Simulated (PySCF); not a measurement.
## Computed properties of B(OMe)(PH2)2 (CH7BOP2), SMILES COB(P)P

CH7BOP2, SMILES COB(P)P. The structure is a stationary point at B3LYP-D3(BJ)/def2-SVP. The structure was generated by enumeration, and PubChem lists no compound with its InChIKey, so it may never have been made. Other conformers were not sampled. All values are computed for the isolated molecule unless a solvent is named; none is compared with measurement here.

**Structure.** All 30 harmonic modes at B3LYP-D3(BJ)/def2-SVP (PySCF) are real, so it is a minimum. With heavy atoms numbered as in [B:1]([O:2][CH3:3])([PH2:7])[PH2:10], the shortest bond between them is B1–O2 at 1.350 Å and the longest B1–P7 at 1.949 Å.

**Vibrations.** The strongest infrared lines (harmonic, unscaled, degenerate partners summed) lie at 1360 cm⁻¹ (361 km/mol, B 39 %, O 33 %, H 17 %, C 11 %), 917 cm⁻¹ (121 km/mol, B 71 %, H 21 %), 2417 cm⁻¹ (80 km/mol, H 97 %). The softest mode is at 102 cm⁻¹ and the zero-point energy is 51.6 kcal/mol.

**Electronic structure.** ωB97X/def2-TZVP (PySCF) places the frontier levels at -9.12 and 1.37 eV, a gap of 10.49 eV, and gives a dipole moment of 2.31 D and a mean polarisability of 83.0 bohr³. PBE/def2-TZVP (PySCF) at the same geometry gives -5.75 and -1.64 eV, so its gap is 6.38 eV narrower. An orbital gap is neither the optical nor the fundamental gap.

**Excitations.** TDA-B3LYP/def2-SVPD (PySCF) has S1 at 4.92 eV (252 nm, f = 0.098, bright); the most intense of the 10 singlets computed lies at 7.08 eV (f = 0.23). T1 (TDA) is at 4.09 eV, 0.83 eV under S1. TDA-PBE/def2-SVPD (PySCF) puts S1 at 4.64 eV. No vertical singlet excitation falls in the visible range (under 3.1 eV).

**NMR.** GIAO shifts at HF/pcSseg-1 (PySCF) (non-relativistic, atoms alike by connectivity averaged): ¹³C at 54.9 ppm against TMS; ¹H from 2.5 to 3.9 ppm against TMS; ¹¹B at 55.3 ppm against BF3.
